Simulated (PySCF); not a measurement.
Molecule: `[F][Ti]([F])([F])[F]`, F4Ti.

Structure with atom numbers: `[F:1][Ti:2]([F:3])([F:4])[F:5]`.

Geometry PBE0-D3(BJ)/def2-SVP throughout; GIAO in PySCF 2.14, gas phase, one conformer, non-relativistic; equivalent atoms averaged; functional PBE0.

Problem. How do the absolute shieldings σ depend on the basis set? (ppm; last column core-seconds on shared hosts with different chips, so compare them loosely)

Solution. 
```csv
basis set,functions,F1/F3/F4/F5,Ti2,core-s
STO-3G,38,249.7,1156.3,3.4
6-31G,63,-192.6,117.2,6.8
pcSseg-0,63,-237.9,-2.5,5.9
def2-SVP,87,-152.1,105.3,8.6
6-31G*,90,-130.8,163.8,9.6
cc-pVDZ,99,-151.8,65.6,12
pcSseg-1,113,-175.2,4.4,7.3
aug-cc-pVDZ,151,-104.9,12.5,21
def2-TZVP,169,-135.7,92.0,20
cc-pVTZ,188,-132.3,85.9,29
pcSseg-2,217,-139.4,50.9,22
```

Problem. Which nucleus moves most, in ppm?

Solution. Ti2 (Ti bonded to 4 F): from -2.5 ppm with pcSseg-0 to 1156.3 ppm with STO-3G. The smallest spread is 487.5 ppm, at F1/F3/F4/F5.

Problem. Taking the largest basis, pcSseg-2 (217 functions), as the yardstick, rank the others by their worst heavy-atom deviation.

Solution. cc-pVDZ 14.7 ppm (99 functions), cc-pVTZ 35.0 ppm (188 functions), aug-cc-pVDZ 38.4 ppm (151 functions), def2-TZVP 41.1 ppm (169 functions), pcSseg-1 46.5 ppm (113 functions), def2-SVP 54.4 ppm (87 functions), 6-31G 66.3 ppm (63 functions), pcSseg-0 98.5 ppm (63 functions), 6-31G* 112.9 ppm (90 functions), STO-3G 1105.4 ppm (38 functions).

A small basis that lands close on one nucleus may do so by chance; judge by the trend and by all nuclei.

Hardware used for the timed runs behind this: one thread of Arm Neoverse N1 or Arm Neoverse V1 (where recorded). Some machines were shared with other jobs.
